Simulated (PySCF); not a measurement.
BFO, SMILES O=BF. Heavy atoms are numbered as in [F:1][B:2]=[O:3].

Coordinates come from a PBE-D3(BJ)/def2-TZVP optimisation.

Computed with PySCF with CAM-B3LYP/def2-TZVPD.

Mulliken values depend strongly on the basis, most of all with diffuse functions as here. ESP charges are fitted to the potential on shells at 1.4 to 2.0 van der Waals radii. Atomic charges (e), one atom of each kind:

```csv
atom,IAO,ESP fit,meta-Löwdin,Mulliken
F1,-0.27,-0.18,-0.24,-0.21
B2,0.75,0.74,0.69,0.44
O3,-0.49,-0.56,-0.45,-0.22
```
